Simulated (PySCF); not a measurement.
Ga2(mu-OMe)2(F)4 (C2H6F4Ga2O2), SMILES C[O][Ga]([F])[F].C[O][Ga]([F])[F] (of the two monomers; the molecule is their bridged dimer), neutral, multiplicity 1.

Coordinates come from a B3LYP-D3(BJ)/def2-SVP optimisation. The isomer is the one that the SMILES or the coordinates give; other isomers of the formula were not compared. The values are those of a single conformer.

Method: B3LYP-D3(BJ)/def2-SVP (PySCF 2.14.0).

Frequencies are harmonic and unscaled.

| mode | ν (cm⁻¹) | IR (km/mol) | moving atoms (share of kinetic energy) |
|---|---|---|---|
| 1 | 48 | 7.9 | C 44 %, F 32 %, H 18 % |
| 2 | 61 | 3.7 | F 56 %, C 18 %, H 11 %, O 9 % |
| 3 | 63 | 0.0 | F 52 %, C 31 %, H 16 % |
| 4 | 72 | 0.0 | H 90 % |
| 5 | 74 | 0.4 | H 90 %, F 8 % |
| 6 | 79 | 0.3 | F 92 % |
| 7 | 117 | 0.0 | F 51 %, C 18 %, H 18 %, Ga 13 % |
| 8 | 144 | 0.0 | F 83 %, Ga 10 % |
| 9 | 146 | 0.0 | F 54 %, Ga 29 %, C 11 % |
| 10 | 164 | 54.8 | F 70 %, Ga 15 %, O 8 % |
| 11 | 167 | 10.6 | C 54 %, H 29 %, F 13 % |
| 12 | 187 | 59.0 | F 69 %, Ga 22 % |
| 13 | 214 | 0.0 | Ga 59 %, C 21 %, H 11 %, F 9 % |
| 14 | 230 | 0.0 | O 68 %, F 17 % |
| 15 | 260 | 0.0 | Ga 62 %, F 22 % |
| 16 | 296 | 41.0 | O 62 %, F 15 %, Ga 13 % |
| 17 | 435 | 113.0 | O 35 %, Ga 34 %, C 23 % |
| 18 | 452 | 0.0 | O 41 %, C 36 %, Ga 11 %, H 9 % |
| 19 | 520 | 0.0 | O 86 %, H 9 % |
| 20 | 581 | 153.1 | O 78 %, Ga 10 % |
| 21 | 678 | 129.7 | F 86 %, Ga 14 % |
| 22 | 690 | 0.0 | F 84 %, Ga 16 % |
| 23 | 738 | 0.0 | F 72 %, Ga 28 % |
| 24 | 742 | 138.2 | F 71 %, Ga 29 % |
| 25 | 1058 | 516.5 | O 52 %, C 45 % |
| 26 | 1107 | 0.0 | O 58 %, C 39 % |
| 27 | 1174 | 4.5 | H 78 %, C 17 % |
| 28 | 1175 | 0.0 | H 77 %, C 18 % |
| 29 | 1206 | 0.0 | H 74 %, C 19 % |
| 30 | 1206 | 3.3 | H 74 %, C 19 % |
| 31 | 1466 | 4.1 | H 89 %, C 9 % |
| 32 | 1469 | 0.0 | H 90 %, C 9 % |
| 33 | 1475 | 0.0 | H 97 % |
| 34 | 1475 | 14.5 | H 97 % |
| 35 | 1479 | 11.9 | H 96 % |
| 36 | 1479 | 0.0 | H 95 % |
| 37 | 3040 | 71.9 | H 98 % |
| 38 | 3041 | 0.0 | H 98 % |
| 39 | 3144 | 0.0 | H 90 %, C 10 % |
| 40 | 3144 | 19.2 | H 90 %, C 10 % |
| 41 | 3145 | 0.0 | H 90 %, C 10 % |
| 42 | 3145 | 7.5 | H 90 %, C 10 % |
